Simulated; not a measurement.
Species: Rg I. Configuration: [Rn] 5f14 6d10 7p1 (a chosen configuration; the ground configuration is not known).

Calculated with a radial shooting solver on a logarithmic mesh with Libxc functionals: Dirac Kohn-Sham, PBE, spin-unpolarised, spherical densities, finite nucleus; open shells fill j = l - 1/2 first; Fermi nuclear charge, rms radius 6.05 fm (estimated from 0.836 A^(1/3) + 0.57 fm).

Energy parts (hartree):
total: -46197.1661
kinetic: 65256.6608
electron-nucleus: -127307.3323
Hartree: 16543.8034
exchange-correlation: -690.2980

Orbitals (lengths in bohr, moments of r in powers of bohr; <r^-3> diverges for s and p1/2):
[
 {"orbital": "1s1/2", "occ.": "2", "eigenvalue (hartree)": "-6861.588", "<r^2>": "0.0001456", "<r^4>": "6.627e-08", "<r^-3>": "-"},
 {"orbital": "2s1/2", "occ.": "2", "eigenvalue (hartree)": "-1387.510", "<r^2>": "0.002070", "<r^4>": "7.993e-06", "<r^-3>": "-"},
 {"orbital": "2p1/2", "occ.": "2", "eigenvalue (hartree)": "-1352.209", "<r^2>": "0.001336", "<r^4>": "4.174e-06", "<r^-3>": "-"},
 {"orbital": "2p3/2", "occ.": "4", "eigenvalue (hartree)": "-973.7310", "<r^2>": "0.002484", "<r^4>": "0.00001222", "<r^-3>": "71560"},
 {"orbital": "3s1/2", "occ.": "2", "eigenvalue (hartree)": "-370.4640", "<r^2>": "0.01367", "<r^4>": "0.0002878", "<r^-3>": "-"},
 {"orbital": "3p1/2", "occ.": "2", "eigenvalue (hartree)": "-352.9852", "<r^2>": "0.01193", "<r^4>": "0.0002320", "<r^-3>": "-"},
 {"orbital": "3p3/2", "occ.": "4", "eigenvalue (hartree)": "-261.7124", "<r^2>": "0.01790", "<r^4>": "0.0005028", "<r^-3>": "19360"},
 {"orbital": "3d3/2", "occ.": "4", "eigenvalue (hartree)": "-234.0458", "<r^2>": "0.01311", "<r^4>": "0.0003030", "<r^-3>": "3507"},
 {"orbital": "3d5/2", "occ.": "6", "eigenvalue (hartree)": "-218.2632", "<r^2>": "0.01463", "<r^4>": "0.0003688", "<r^-3>": "2352"},
 {"orbital": "4s1/2", "occ.": "2", "eigenvalue (hartree)": "-104.9847", "<r^2>": "0.06154", "<r^4>": "0.005420", "<r^-3>": "-"},
 {"orbital": "4p1/2", "occ.": "2", "eigenvalue (hartree)": "-96.41171", "<r^2>": "0.05968", "<r^4>": "0.005220", "<r^-3>": "-"},
 {"orbital": "4p3/2", "occ.": "4", "eigenvalue (hartree)": "-70.52167", "<r^2>": "0.08383", "<r^4>": "0.01015", "<r^-3>": "5652"},
 {"orbital": "4d3/2", "occ.": "4", "eigenvalue (hartree)": "-57.11232", "<r^2>": "0.07971", "<r^4>": "0.009653", "<r^-3>": "999.4"},
 {"orbital": "4d5/2", "occ.": "6", "eigenvalue (hartree)": "-52.88799", "<r^2>": "0.08661", "<r^4>": "0.01134", "<r^-3>": "646.1"},
 {"orbital": "4f5/2", "occ.": "6", "eigenvalue (hartree)": "-35.27934", "<r^2>": "0.07446", "<r^4>": "0.009365", "<r^-3>": "175.2"},
 {"orbital": "4f7/2", "occ.": "8", "eigenvalue (hartree)": "-34.04193", "<r^2>": "0.07750", "<r^4>": "0.01009", "<r^-3>": "158.9"},
 {"orbital": "5s1/2", "occ.": "2", "eigenvalue (hartree)": "-26.76244", "<r^2>": "0.2392", "<r^4>": "0.07946", "<r^-3>": "-"},
 {"orbital": "5p1/2", "occ.": "2", "eigenvalue (hartree)": "-22.94682", "<r^2>": "0.2484", "<r^4>": "0.08696", "<r^-3>": "-"},
 {"orbital": "5p3/2", "occ.": "4", "eigenvalue (hartree)": "-15.60619", "<r^2>": "0.3460", "<r^4>": "0.1686", "<r^-3>": "1594"},
 {"orbital": "5d3/2", "occ.": "4", "eigenvalue (hartree)": "-10.03063", "<r^2>": "0.3929", "<r^4>": "0.2264", "<r^-3>": "253.5"},
 {"orbital": "5d5/2", "occ.": "6", "eigenvalue (hartree)": "-8.98534", "<r^2>": "0.4280", "<r^4>": "0.2690", "<r^-3>": "160.3"},
 {"orbital": "6s1/2", "occ.": "2", "eigenvalue (hartree)": "-4.63148", "<r^2>": "1.016", "<r^4>": "1.452", "<r^-3>": "-"},
 {"orbital": "6p1/2", "occ.": "2", "eigenvalue (hartree)": "-3.28437", "<r^2>": "1.172", "<r^4>": "1.981", "<r^-3>": "-"},
 {"orbital": "5f5/2", "occ.": "6", "eigenvalue (hartree)": "-2.45517", "<r^2>": "0.6101", "<r^4>": "0.6317", "<r^-3>": "31.43"},
 {"orbital": "5f7/2", "occ.": "8", "eigenvalue (hartree)": "-2.24118", "<r^2>": "0.6410", "<r^4>": "0.7018", "<r^-3>": "27.94"},
 {"orbital": "6p3/2", "occ.": "4", "eigenvalue (hartree)": "-1.81734", "<r^2>": "1.798", "<r^4>": "4.777", "<r^-3>": "293.8"},
 {"orbital": "6d3/2", "occ.": "4", "eigenvalue (hartree)": "-0.34355", "<r^2>": "3.564", "<r^4>": "23.28", "<r^-3>": "26.37"},
 {"orbital": "6d5/2", "occ.": "6", "eigenvalue (hartree)": "-0.24155", "<r^2>": "4.345", "<r^4>": "36.57", "<r^-3>": "14.84"},
 {"orbital": "7p1/2", "occ.": "1", "eigenvalue (hartree)": "-0.11218", "<r^2>": "13.88", "<r^4>": "356.4", "<r^-3>": "-"},
 {"orbital": "7p3/2", "occ.": "0", "eigenvalue (hartree)": "-0.03860", "<r^2>": "32.45", "<r^4>": "2045", "<r^-3>": "10.65"}
]

The highest occupied level is 7p1/2 at -3.053 eV. The electron density at the nucleus is 3.198e+07 e/bohr^3.

The run behind this took 0.21 s (wall time) on one thread (processor not recorded).
